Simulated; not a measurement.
Po2+, configuration [Hg] 6p2 (the NIST ground configuration).

Method: scalar-relativistic Kohn-Sham, PBE, spin-polarised, spherical densities, point nucleus; open shells are filled with parallel spins first (spin-orbit coupling, left out, can overturn this in heavy ions); computed with a radial shooting solver on a logarithmic mesh with Libxc functionals.

Energy parts (hartree):
total: -22191.7825
kinetic: 25275.5574
electron-nucleus: -55497.9882
Hartree: 8432.9338
exchange-correlation: -402.2856

Orbitals (lengths in bohr, moments of r in powers of bohr):
| orbital | occ. | eigenvalue (hartree) | <1/r> |
|---|---|---|---|
| 1s up | 1 | -3429.045 | 105.4 |
| 1s down | 1 | -3429.044 | 105.4 |
| 2s up | 1 | -619.4240 | 24.76 |
| 2s down | 1 | -619.4235 | 24.76 |
| 2p up | 3 | -528.2937 | 21.54 |
| 2p down | 3 | -528.2927 | 21.54 |
| 3s up | 1 | -150.8463 | 9.170 |
| 3s down | 1 | -150.8455 | 9.170 |
| 3p up | 3 | -124.9117 | 8.241 |
| 3p down | 3 | -124.9108 | 8.241 |
| 3d up | 5 | -99.31599 | 7.718 |
| 3d down | 5 | -99.31515 | 7.718 |
| 4s up | 1 | -35.60159 | 3.960 |
| 4s down | 1 | -35.60021 | 3.960 |
| 4p up | 3 | -27.10898 | 3.546 |
| 4p down | 3 | -27.10749 | 3.546 |
| 4d up | 5 | -17.54074 | 3.193 |
| 4d down | 5 | -17.53906 | 3.193 |
| 4f up | 7 | -7.03779 | 2.814 |
| 4f down | 7 | -7.03587 | 2.814 |
| 5s up | 1 | -6.99182 | 1.693 |
| 5s down | 1 | -6.98773 | 1.693 |
| 5p up | 3 | -4.57614 | 1.454 |
| 5p down | 3 | -4.57191 | 1.454 |
| 5d up | 5 | -1.89437 | 1.119 |
| 5d down | 5 | -1.88291 | 1.125 |
| 6s up | 1 | -1.27078 | 0.6487 |
| 6s down | 1 | -1.21807 | 0.6565 |
| 6p up | 2 | -0.80328 | 0.5105 |
| 6p down | 0 | -0.74282 | 0.5103 |
| 7s up | 0 | -0.40110 | 0.2832 |
| 6d up | 0 | -0.36546 | 0.3266 |

The highest occupied level is 6p up at -21.858 eV. The density falls to 0.001 e/bohr^3 at r = 4.01 bohr.

Cost: the run behind this needed 0.47 s of wall time on one thread (processor not recorded).
